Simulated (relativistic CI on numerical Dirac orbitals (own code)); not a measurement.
# What each ingredient does to the levels of Lv88+

Base calculation: Dirac-Coulomb-Breit CI, orbitals from a KLI potential per configuration, QED by a radiative potential, unscaled Slater integrals.

Configuration list (outside the closed core [Ne]): 3s2.3p6.3d10, 3s2.3p6.3d9.4s, 3s2.3p6.3d9.4p, 3s2.3p6.3d9.4d, 3s2.3p5.3d10.4s, 3s2.3p6.3d8.4s2, 3s2.3p6.3d9.4f, 3s2.3p6.3d8.4s.4p, 3s2.3p5.3d10.4p, 3s2.3p6.3d8.4s.4d, 3s2.3p6.3d9.5s, 3s2.3p6.3d8.4p2, 3s2.3p5.3d9.4s2, 3s2.3p5.3d10.4d, 3s2.3p6.3d9.5p, 3s2.3p6.3d8.4p.4d, 3s2.3p5.3d10.4f, 3s2.3p5.3d9.4s.4p, 3s2.3p6.3d9.5d, 3s2.3p6.3d9.5f, 3s.3p6.3d10.4s, 3s2.3p6.3d9.5g, 3s2.3p6.3d8.4d2, 3s2.3p5.3d9.4s.4d, 3s2.3p5.3d9.4p2, 3s2.3p4.3d10.4s2, 3s2.3p6.3d9.6s, 3s.3p6.3d9.4s2, 3s2.3p6.3d9.6p, 3s2.3p5.3d10.5s, 3s.3p6.3d10.4p, 3s2.3p5.3d9.4p.4d, 3s2.3p6.3d9.6d, 3s2.3p4.3d10.4s.4p, 3s2.3p5.3d10.5p, 3s.3p6.3d9.4s.4p. Levels of other configurations are missing.

The lowest level and the first level of each name with at least 55 % of one term (blank where a level has no safe partner in the second run):

| Level | Base (eV) | Shift (eV) |
| --- | --- | --- |
| 3s2.3p6.3d10 1S_0 | 0.00 | 0.00 |
| 3s2.3p6.3d9.4s 3D_3 | 4146.44 | +1.46 |
| 3s2.3p6.3d9.4s 1D_2 | 4150.85 | +1.46 |
| 3s2.3p6.3d9.4s 3D_1 | 4706.34 | +1.46 |
| 3s2.3p6.3d9.4s 3D_2 | 4708.44 | +1.46 |
| 3s2.3p6.3d9.4p 3F°_2 | 4916.78 | +1.51 |
| 3s2.3p5.3d10.4s 3P°_2 | 5421.32 | +1.83 |
| 3s2.3p5.3d10.4s 1P°_1 | 5428.04 | +1.83 |
| 3s2.3p6.3d9.4p 3F°_4 | 5586.28 | +1.51 |
| 3s2.3p6.3d9.4p 3D°_3 | 5596.33 | +1.51 |
| 3s2.3p6.3d9.4p 1P°_1 | 5596.33 | +1.52 |
| 3s2.3p6.3d9.4d 1P_1 | 6087.93 | +1.71 |
| 3s2.3p6.3d9.4d 3G_5 | 6090.58 | +1.71 |
| 3s2.3p6.3d9.4d 3D_3 | 6099.13 | +1.71 |
| 3s2.3p6.3d9.4d 3F_4 | 6102.49 | +1.71 |
| 3s2.3p6.3d9.4p 3P°_0 | 6141.80 | +1.51 |
| 3s2.3p6.3d9.4d 3P_0 | 6156.93 | +1.71 |
| 3s2.3p6.3d9.4f 3P°_0 | 6370.44 | +1.10 |
| 3s2.3p6.3d9.4f 3P°_1 | 6378.11 | +1.10 |
| 3s2.3p6.3d9.4d 3G_3 | 6439.01 | +1.71 |
| 3s2.3p6.3d9.4d 3D_1 | 6439.49 | +1.71 |
| 3s2.3p6.3d9.4f 3H°_6 | 6448.76 | +1.10 |

At this charge energies of transitions that change n are usually good to better than 1 %, and those within a shell (Δn = 0) to a few per cent.

Task: One thing was changed in a second run, which moved the levels as shown. Which?
A. P86 correlation estimate
B. QED terms removed
C. Breit term removed
D. configuration mixing switched off

Result: A. P86 correlation estimate. A correlation estimate moves all levels of a configuration together before mixing; mixed levels move by a weighted share.

LS names give the leading component of a level, which can be under half, so a name can repeat, a term be missing and a line seem to break the LS rules.

Cost: two timed runs behind this needed 4.3 s of wall time each, on one thread (processor not recorded).
